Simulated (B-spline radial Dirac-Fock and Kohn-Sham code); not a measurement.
Cf⁵⁺: non-radiative channels of the 4f7/2 vacancy

System: californium as Cf⁵⁺, [Rn] 5f7.

Model: independent-particle radiative and Coulomb Auger rates from relativistic LDA hole-state orbitals, with Dirac-Fock energies. Program: a radial atomic solver. Kinetic energies are configuration averages from the vacuum level; the two-hole energies are estimated from single-hole states.

```csv
transition,kinetic energy (eV),width (meV),share (%)
N7-O1O6,6.89,5.59,0.9
N7-O1O7,8.89,43.0,6.7
N7-O3O4,27.80,63.0,9.8
N7-O3O5,42.20,133,20.6
N7-O2O7,88.64,38.5,6.0
N7-O3P1,120.2,4.78,0.7
N7-O4O5,160.8,11.3,1.8
N7-O3P3,166.9,4.12,0.6
N7-O3O6,170.8,8.86,1.4
N7-O3O7,173.0,68.8,10.7
N7-O5O5,174.0,6.74,1.0
N7-O4P3,286.6,2.16,0.3
N7-O4O7,293.1,60.4,9.4
N7-O5P3,299.4,4.61,0.7
N7-O5O6,304.0,6.10,0.9
N7-O5O7,306.5,80.7,12.5
N7-O7P1,383.4,7.91,1.2
N7-O7P2,411.9,7.14,1.1
N7-O7P3,429.7,11.7,1.8
N7-O6O7,435.1,30.3,4.7
N7-O7O7,437.0,31.9,4.9
```

Channels within a few eV of threshold rest on estimated energies and may be closed in reality. The listed channels hold 98 % of the non-radiative rate. Summed by principal shells, of 0.645 eV in all: NOO 91.7 %, NOP 8.2 %.

Values without a named source are computed, but for edge energies of neutral atoms, which are taken from tables.
